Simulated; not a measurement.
Reactions of `[AlH2][SiH]1C[SiH2]1`.

Program: an electronic-structure code. Geometries: PBE0-D4/def2-TZVP. ΔE: electronic, gas phase. CCSD(T)/CBS is the MP2 limit (def2-TZVPP, def2-QZVPP) plus CCSD(T) − MP2 in def2-TZVPP, frozen cores. This one scheme is used for every species. For Se outer-core shells are correlated without core-valence functions, which leaves a few kJ/mol of doubt a bond. Scalar relativity is left out up to krypton. Each species was taken in one conformer, which may not be the lowest. Close contacts that the SMILES don't draw, and that count in the energies: Al···F 2.01 Å in `FC[SiH2][NH][AlH2]`; Al···F 2.08 Å in `C=C(F)[SiH2][O][AlH2]`; H···Si 1.63 Å in `O[SiH]1C[SiH2]1`.

Q: Order these by ΔE at CCSD(T)/CBS, lowest first. (An estimate is asked.)
A. `[AlH2][SiH]1C[SiH2]1` + HCl → `Cl[SiH]1C[SiH2]1` + `[AlH3]`
B. `[AlH2][SiH]1C[SiH2]1` + NH₃ → `[NH2][AlH2]` + `C1[SiH2][SiH2]1`
C. `[AlH2][SiH]1C[SiH2]1` + H₂Se → `[SeH][SiH]1C[SiH2]1` + `[AlH3]`
D. `[AlH2][SiH]1C[SiH2]1` + `N[SiH2]CF` → `FC[SiH2][NH][AlH2]` + `C1[SiH2][SiH2]1`
E. `[AlH2][SiH]1C[SiH2]1` + H₂O → `O[SiH]1C[SiH2]1` + `[AlH3]`
F. `[AlH2][SiH]1C[SiH2]1` + NH₃ → `N[SiH]1C[SiH2]1` + `[AlH3]`
G. `[AlH2][SiH]1C[SiH2]1` + `C=C(F)[SiH2]O` → `C=C(F)[SiH2][O][AlH2]` + `C1[SiH2][SiH2]1`

A: G (-133.4 kJ/mol), D (-80.4 kJ/mol), B (-45.4 kJ/mol), A (-32.3 kJ/mol), C (-10.0 kJ/mol), E (+1.9 kJ/mol), F (+19.0 kJ/mol).

Largest T1 diagnostic: 0.015, for `[AlH2][SiH]1C[SiH2]1`.

Wall times of runs on species here (2 to 12 atoms): PBE0-D4/def2-TZVPP single point (16 runs), 0.2 to 9 s each; MP2/def2-QZVPP single point (10 runs), 18 to 61 s each; PBE0-D4/def2-TZVP relaxation (16 runs), 0.65 to 55 s each; CCSD(T)/def2-TZVPP single point (16 runs), 0.25 s to 8 min each. They ran on 2 to 4 threads of various AMD EPYC, Arm Neoverse and Intel Xeon processors (where recorded). Some hosts were shared, so the times are rough. The program was a development build.
